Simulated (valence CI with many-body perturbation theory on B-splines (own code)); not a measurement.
# Which ion has this spectrum?

A relativistic CI+MBPT calculation for an atom or ion with 13 electrons gives these levels (eV):

| J | Parity | E | g |
| --- | --- | --- | --- |
| 1/2 | odd | 0.0 | 0.61 |
| 1/2 | even | 325.5 | 1.98 |
| 3/2 | odd | 2875.8 | 1.30 |
| 3/2 | even | 3143.5 | 1.56 |
| 5/2 | even | 3175.4 | 1.30 |
| 3/2 | even | 3198.9 | 0.96 |
| 1/2 | even | 3226.6 | 1.30 |
| 3/2 | even | 3282.6 | 0.84 |
| 3/2 | odd | 3492.2 | 0.58 |
| 5/2 | odd | 3527.3 | 0.98 |
| 3/2 | odd | 3531.4 | 1.16 |
| 1/2 | odd | 3579.7 | 0.41 |
| 3/2 | odd | 3605.7 | 1.24 |
| 5/2 | even | 3781.2 | 1.17 |

The energies are calculated, and their last digits are not significant.

Task: Which is it?
A. Hs95+
B. Fl101+
C. Ds97+
D. Rg98+

Result: D. Rg98+, ground level (3s^2 3p1/2) J=1/2.

Cost: the calculation behind this needed 1.8 min of wall time on one thread of Arm Neoverse V1. The host was shared with other jobs.
